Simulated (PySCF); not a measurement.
Two species compared at the same levels of theory.

First species: C₅H₄ClF₃O.
Geometry (GFN2-xTB, Å), atoms numbered from 1 in this order:
```
atom  x, y, z in Å
C1     1.708   -1.072    0.411
C2     1.330   -0.813   -0.827
O3     0.400    0.117   -1.226
C4    -0.493    0.607   -0.331
C5    -0.699    1.913   -0.138
Cl6    0.242    3.106   -0.900
C7    -1.393   -0.380    0.395
F8    -2.683   -0.019    0.303
F9    -1.130   -0.449    1.713
F10   -1.300   -1.618   -0.088
H11    1.291   -0.571    1.267
H12    2.464   -1.809    0.599
H13    1.755   -1.288   -1.698
H14   -1.492    2.274    0.498
```

Second species: C4H9FOSi2.
Atom-mapped SMILES: `[CH3:1][O:2][C:3]1=[C:4]([CH3:5])[Si@@H:6]([F:7])[SiH2:8]1` (hydrogens: H9, H10, H11 on C1; H12, H13, H14 on C5; H15 on Si6; H16, H17 on Si8)

Cartesian coordinates in Å at the GFN2-xTB level; atoms count from 1:
```xyz
17
C4H9FOSi2 angstrom
C      2.117   -0.058   -1.573
O      1.059   -0.751   -0.965
C      0.226   -0.006   -0.191
C     -0.833   -0.529    0.474
C     -1.250   -1.962    0.465
Si    -1.605    0.966    1.335
F     -1.514    0.899    2.958
Si     0.215    1.863    0.221
H      2.672   -0.791   -2.157
H      1.746    0.730   -2.236
H      2.781    0.390   -0.827
H     -2.253   -2.063    0.051
H     -0.560   -2.556   -0.131
H     -1.271   -2.355    1.481
H     -3.038    1.188    1.180
H      1.449    2.332    0.872
H      0.052    2.716   -0.966
```

Levels: PBE0/def2-SVPD for dipole moment, HOMO energy, LUMO energy, HOMO–LUMO gap, static isotropic polarisability and electronic spatial extent ⟨r²⟩ about the centre of nuclear charge; TDDFT PBE0/def2-SVPD for lowest singlet excitation; TDA PBE0/def2-SVPD for lowest triplet excitation (Tamm–Dancoff); GFN2-xTB for rotational constant A and rotational constant C. Geometries: GFN2-xTB. Each species is one conformer at its optimised geometry, gas phase, non-relativistic unless stated. Electronic properties by PySCF.

Dipoles, sizes and rotational constants follow the conformer. The torsions of the flexible species, by atom-mapped SMILES:
- `[CH2:1]=[CH:2][O:3]/[C:4](=[CH:5]\[Cl:6])[C:7]([F:8])([F:9])[F:10]`: C1–C2–O3–C4 -19°, C2–O3–C4–C5 128°, O3–C4–C7–F8 -129°
- `[CH3:1][O:2][C:3]1=[C:4]([CH3:5])[Si@@H:6]([F:7])[SiH2:8]1`: C1–O2–C3–C4 -179°

(1) Which has the higher HOMO–LUMO gap?

(2) Which of the two has the higher T1 energy, and by how much?

(3) Which has the higher ⟨r²⟩?

(4) Which of the two has the higher LUMO energy, and by how much?

(5) Which has the higher static isotropic polarisability?

(6) Which has the higher S1 energy?

(7) Which has the higher rotational constant C?

(8) Which has the higher rotational constant A?

Answers

(1) The second: 6.49 eV against 6.22 eV, a difference of 0.27 eV.

(2) The second: 4.03 eV against 3.71 eV, a difference of 0.32 eV.

(3) The first: 1655 bohr² against 1533 bohr², a difference of 122 bohr².

(4) The second: -0.41 eV against -1.15 eV, a difference of 0.74 eV.

(5) The second: 106.5 au against 81.7 au, a difference of 24.8 au.

(6) The second: 5.47 eV against 5.22 eV, a difference of 0.25 eV.

(7) The second: 0.755 GHz against 0.659 GHz, a difference of 0.096 GHz.

(8) The second: 2.156 GHz against 1.490 GHz, a difference of 0.666 GHz.

On the first: The polarisability is 12.11 Å³ as a volume (1 au = 0.148185 Å³), or 0.95 au for each of the 86 electrons.

On the second: The 8 singlets span 5.47 to 6.60 eV, and their oscillator strengths add up to 0.28. No computed singlet falls in the visible range (750 to 380 nm, 1.65 to 3.26 eV); S1 lies 2.21 eV above its blue end.

Of two timed runs behind this (TDDFT PBE0/def2-SVPD; inputs of 14 to 17 atoms), the shorter took 56 s of wall time and the longer 1.9 min, on one thread of Arm Neoverse N1 or Intel Xeon Platinum 8488C. The hosts were shared, so the times are rough.
